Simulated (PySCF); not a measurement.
Isomers of C5H16O2Si2.

All values: PBE0/pcSseg-1 (PySCF) at GFN2-xTB geometries, gas phase, one conformer each.

Problem. Rank by the lowest IAO charge on any atom, highest value first.
A. `[CH3:1][CH2:2][C@@:3]([CH3:4])([CH2:5][OH:6])[SiH2:7][O:8][SiH3:9]` with C1–C2–C3–C4 63°, C2–C3–C5–O6 -175°, C3–C5–O6–H -55°, C2–C3–Si7–O8 -166°, C3–Si7–O8–Si9 -129°
B. `[CH3:1][CH2:2][C@:3]([CH3:4])([CH2:5][SiH2:6][OH:7])[O:8][SiH3:9]` with C1–C2–C3–C4 -57°, C2–C3–C5–Si6 -176°, C3–C5–Si6–O7 22°, C5–Si6–O7–H 6°, C2–C3–O8–Si9 53°
C. `[CH3:1][CH2:2][C@:3]([CH2:4][OH:5])([O:6][SiH3:7])[SiH2:8][CH3:9]` with C1–C2–C3–C4 -70°, C2–C3–C4–O5 -52°, C3–C4–O5–H -51°, C2–C3–O6–Si7 157°, C2–C3–Si8–C9 53°

Solution. C (-0.708 e), B (-0.801 e), A (-0.882 e).

Problem. Rank by the highest IAO charge on any atom, lowest value first.
A. `[CH3:1][C:2]([CH3:3])([CH3:4])[CH2:5][O:6][SiH2:7][O:8][SiH3:9]` with C2–C5–O6–Si7 -155°, C5–O6–Si7–O8 175°, O6–Si7–O8–Si9 151°
B. `[CH3:1][SiH2:2][O:3][Si@@H:4]([CH3:5])[O:6][CH:7]([CH3:8])[CH3:9]` with C1–Si2–O3–Si4 -28°, Si2–O3–Si4–C5 -63°, O3–Si4–O6–C7 44°, Si4–O6–C7–C8 88°
C. `[CH3:1][CH2:2][C@@:3]([CH3:4])([CH2:5][OH:6])[SiH2:7][O:8][SiH3:9]` with C1–C2–C3–C4 63°, C2–C3–C5–O6 -175°, C3–C5–O6–H -55°, C2–C3–Si7–O8 -166°, C3–Si7–O8–Si9 -129°
D. `[CH3:1][CH2:2][C@:3]([CH2:4][OH:5])([O:6][SiH3:7])[SiH2:8][CH3:9]` with C1–C2–C3–C4 -70°, C2–C3–C4–O5 -52°, C3–C4–O5–H -51°, C2–C3–O6–Si7 157°, C2–C3–Si8–C9 53°
E. `[CH3:1][CH2:2][C@:3]([CH3:4])([CH2:5][SiH2:6][OH:7])[O:8][SiH3:9]` with C1–C2–C3–C4 -57°, C2–C3–C5–Si6 -176°, C3–C5–Si6–O7 22°, C5–Si6–O7–H 6°, C2–C3–O8–Si9 53°

Solution. D (+0.850 e), C (+0.974 e), E (+1.009 e), A (+1.236 e), B (+1.327 e).

Problem. Rank by the lowest Hirshfeld charge on any atom, lowest value first.
A. `[CH3:1][CH2:2][C@@:3]([CH3:4])([CH2:5][OH:6])[SiH2:7][O:8][SiH3:9]` with C1–C2–C3–C4 63°, C2–C3–C5–O6 -175°, C3–C5–O6–H -55°, C2–C3–Si7–O8 -166°, C3–Si7–O8–Si9 -129°
B. `[CH3:1][CH2:2][C@:3]([CH2:4][OH:5])([O:6][SiH3:7])[SiH2:8][CH3:9]` with C1–C2–C3–C4 -70°, C2–C3–C4–O5 -52°, C3–C4–O5–H -51°, C2–C3–O6–Si7 157°, C2–C3–Si8–C9 53°
C. `[CH3:1][SiH2:2][O:3][Si@@H:4]([CH3:5])[O:6][CH:7]([CH3:8])[CH3:9]` with C1–Si2–O3–Si4 -28°, Si2–O3–Si4–C5 -63°, O3–Si4–O6–C7 44°, Si4–O6–C7–C8 88°

Solution. C (-0.304 e), A (-0.286 e), B (-0.218 e).

All values together:

```json
{"SMILES": "CC(C)(C)CO[SiH2]O[SiH3]", "μ (D)": "0.87", "HOMO (eV)": "-8.01", "LUMO (eV)": "0.39", "lowest IAO charge (e)": "-0.887 (O)", "highest IAO charge (e)": "+1.236 (Si)", "lowest Hirshfeld charge (e)": "-0.301 (O)", "highest Hirshfeld charge (e)": "+0.452 (Si)"}
{"SMILES": "CC[C@](CO)(O[SiH3])[SiH2]C", "μ (D)": "1.36", "HOMO (eV)": "-7.46", "LUMO (eV)": "0.20", "lowest IAO charge (e)": "-0.708 (C)", "highest IAO charge (e)": "+0.850 (Si)", "lowest Hirshfeld charge (e)": "-0.218 (O)", "highest Hirshfeld charge (e)": "+0.368 (Si)"}
{"SMILES": "CC[C@](C)(C[SiH2]O)O[SiH3]", "μ (D)": "2.95", "HOMO (eV)": "-8.01", "LUMO (eV)": "0.14", "lowest IAO charge (e)": "-0.801 (O)", "highest IAO charge (e)": "+1.009 (Si)", "lowest Hirshfeld charge (e)": "-0.313 (O)", "highest Hirshfeld charge (e)": "+0.393 (Si)"}
{"SMILES": "C[SiH2]O[Si@@H](C)OC(C)C", "μ (D)": "1.21", "HOMO (eV)": "-7.89", "LUMO (eV)": "0.91", "lowest IAO charge (e)": "-0.884 (O)", "highest IAO charge (e)": "+1.327 (Si)", "lowest Hirshfeld charge (e)": "-0.304 (O)", "highest Hirshfeld charge (e)": "+0.468 (Si)"}
{"SMILES": "CC[C@@](C)(CO)[SiH2]O[SiH3]", "μ (D)": "1.85", "HOMO (eV)": "-7.50", "LUMO (eV)": "-0.08", "lowest IAO charge (e)": "-0.882 (O)", "highest IAO charge (e)": "+0.974 (Si)", "lowest Hirshfeld charge (e)": "-0.286 (O)", "highest Hirshfeld charge (e)": "+0.403 (Si)"}
```

Conformers: `[CH3:1][C:2]([CH3:3])([CH3:4])[CH2:5][O:6][SiH2:7][O:8][SiH3:9]` with C2–C5–O6–Si7 -155°, C5–O6–Si7–O8 175°, O6–Si7–O8–Si9 151°; `[CH3:1][CH2:2][C@:3]([CH2:4][OH:5])([O:6][SiH3:7])[SiH2:8][CH3:9]` with C1–C2–C3–C4 -70°, C2–C3–C4–O5 -52°, C3–C4–O5–H -51°, C2–C3–O6–Si7 157°, C2–C3–Si8–C9 53°; `[CH3:1][CH2:2][C@:3]([CH3:4])([CH2:5][SiH2:6][OH:7])[O:8][SiH3:9]` with C1–C2–C3–C4 -57°, C2–C3–C5–Si6 -176°, C3–C5–Si6–O7 22°, C5–Si6–O7–H 6°, C2–C3–O8–Si9 53°; `[CH3:1][SiH2:2][O:3][Si@@H:4]([CH3:5])[O:6][CH:7]([CH3:8])[CH3:9]` with C1–Si2–O3–Si4 -28°, Si2–O3–Si4–C5 -63°, O3–Si4–O6–C7 44°, Si4–O6–C7–C8 88°; `[CH3:1][CH2:2][C@@:3]([CH3:4])([CH2:5][OH:6])[SiH2:7][O:8][SiH3:9]` with C1–C2–C3–C4 63°, C2–C3–C5–O6 -175°, C3–C5–O6–H -55°, C2–C3–Si7–O8 -166°, C3–Si7–O8–Si9 -129°.

Cost: 5 timed runs behind this (PBE0/pcSseg-1 NMR shielding; inputs of 25 atoms) needed 86 s to 2.3 min of wall time each (median 1.9 min), on one thread of various Arm Neoverse and Intel Xeon processors. The hosts were shared, so the times are rough.
